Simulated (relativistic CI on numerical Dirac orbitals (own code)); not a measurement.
# Hs31+: sensitivity of the levels to the model

Base calculation: Dirac-Coulomb-Breit CI, orbitals from a KLI potential per configuration, QED by a radiative potential, unscaled Slater integrals.

Configurations in the expansion (outside the closed core [Kr] 4d10): 4f14.5s2.5p6.5d9, 4f14.5s2.5p6.5d8.5f, 4f14.5s2.5p5.5d10, 4f14.5s2.5p6.5d8.6s, 4f14.5s2.5p6.5d8.5g, 4f14.5s2.5p5.5d9.5f, 4f14.5s.5p6.5d10, 4f14.5s2.5p6.5d8.6p, 4f14.5s2.5p6.5d7.5f.6s, 4f14.5s2.5p5.5d9.5g, 4f14.5s.5p6.5d9.5f, 4f14.5s2.5p6.5d7.6s.6p, 4f14.5s2.5p6.5d8.6d, 4f14.5s2.5p6.5d7.5f.5g, 4f14.5s2.5p5.5d9.6s, 4f14.5s2.5p6.5d8.6f, 4f14.5s2.5p6.5d8.7s, 4f14.5s2.5p6.5d8.7p, 4f13.5s2.5p6.5d10, 4f14.5p6.5d10.5f, 4f14.5p6.5d10.6p, 4f14.5s2.5p6.5d7.6s2, 4f14.5s2.5p6.5d6.5f.6s2, 4f14.5s2.5p6.5d6.5g.6s2, 4f14.5s2.5p5.5d7.5f.6s2, 4f14.5p6.5d10.6s, 4f14.5p5.5d10.5f.6s. Double excitations out of closed p, d and f shells are left out; levels of such configurations are missing from the list, as are those of other unlisted configurations, and high levels can miss mixing partners.

Variants: (1) P86 correlation estimate; (2) one mean potential for all configurations; (3) non-relativistic limit. Shifts of the energy above 4f14.5s2.5p6.5d9 2D_5/2, in cm⁻¹, for the lowest level and the first level of each name with at least 55 % of one term (blank where a level changes its place among those of its configuration and J or its character, or is not in the variant):

```
                       Level     Base   Δ(1)   Δ(2)     Δ(3)
     4f14.5s2.5p6.5d9 2D_5/2        0      0      0        0
     4f14.5s2.5p6.5d9 2D_3/2   237998     -2    -49  -237998
4f14.5s2.5p6.5d8.5f 4I°_15/2  1519962  +1577  -1577   -66251
4f14.5s2.5p6.5d8.5f 4H°_13/2  1531785  +1578  -1577   -73017
 4f14.5s2.5p6.5d8.5f 4F°_3/2  1674822  +1576  -1568         
  4f14.5s2.5p6.5d8.6s 4F_9/2  1689868  +9426  -2678  +877381
4f14.5s2.5p6.5d8.5f 4I°_11/2  1706291  +1578  -1569         
  4f14.5s2.5p6.5d8.6s 2F_7/2  1707470  +9423  -2610         
4f14.5s2.5p6.5d8.5f 2K°_13/2  1722811  +1578  -1573         
4f14.5s2.5p6.5d8.5f 2K°_15/2  1777384  +1578  -1569  -290956
```

At this charge energies of transitions that change n are usually good to better than 1 %, and those within a shell (Δn = 0) to a few per cent.

Ionisation energy from the two ground configurations alone: base 1020.29 eV; P86 correlation estimate 1022.41 eV. The NIST ASD value (theoretical) is 1020 eV.

LS names give the leading component of a level, which can be under half, so a name can repeat, a term be missing and a line seem to break the LS rules.

Time and hardware: 4 timed runs behind this took 4.7 to 5.9 s of wall time each, on one thread of AMD EPYC 9R45 (Zen 5). The hosts were shared with other jobs, which can slow a run.
